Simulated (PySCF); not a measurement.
**Computed properties of Ga(H)(Cl)2(NH3) (Cl2GaH4N), SMILES N.[Cl][GaH][Cl] (of its parts, which are bonded in the computed structure), neutral, multiplicity 1**

Ga(H)(Cl)2(NH3) (Cl2GaH4N), SMILES N.[Cl][GaH][Cl] (of its parts, which are bonded in the computed structure), neutral, multiplicity 1. Coordinates come from a PBE0-D3(BJ)/def2-SVP optimisation. The structure was generated by enumeration; whether it is a known compound was not checked. One conformer was computed; it need not be the lowest. All values are computed for the isolated molecule unless a solvent is named; none is compared with measurement here.

**Structure.** The optimised structure has Cs symmetry. All 18 harmonic modes at PBE0-D3(BJ)/def2-SVP (PySCF) are real, so it is a minimum.

**Vibrations.** The strongest infrared lines (harmonic, unscaled, degenerate partners summed) lie at 1193 cm⁻¹ (219 km/mol, H 83 %, N 17 %), 2027 cm⁻¹ (156 km/mol, H 99 %), 669 cm⁻¹ (153 km/mol, H 86 %, N 10 %). The softest mode is at 113 cm⁻¹ and the zero-point energy is 30.5 kcal/mol.

**Electronic structure.** CAM-B3LYP/def2-TZVP (PySCF) places the frontier levels at -9.61 and 0.44 eV, a gap of 10.05 eV, and gives a dipole moment of 6.07 D and a mean polarisability of 60.0 bohr³. PBE/def2-TZVP (PySCF) at the same geometry gives -6.89 and -1.15 eV, so its gap is 4.31 eV narrower. An orbital gap is neither the optical nor the fundamental gap.

**Excitations.** TDA-M06-2X/def2-SVPD (PySCF) has S1 at 7.26 eV (171 nm, f = 0.028, weak); the most intense of the 10 singlets computed lies at 7.80 eV (f = 0.20). T1 (TDA) is at 6.98 eV, 0.28 eV under S1. TDA-PBE/def2-SVPD (PySCF) puts S1 at 5.68 eV. No vertical singlet excitation falls in the visible range (under 3.1 eV).

**NMR.** GIAO shifts at PBE0/pcSseg-1 (PySCF) (non-relativistic, atoms alike by connectivity averaged): ¹H from 2.6 to 5.2 ppm against TMS. Without spin–orbit terms, shifts of atoms bonded to Cl or Br come out too high.
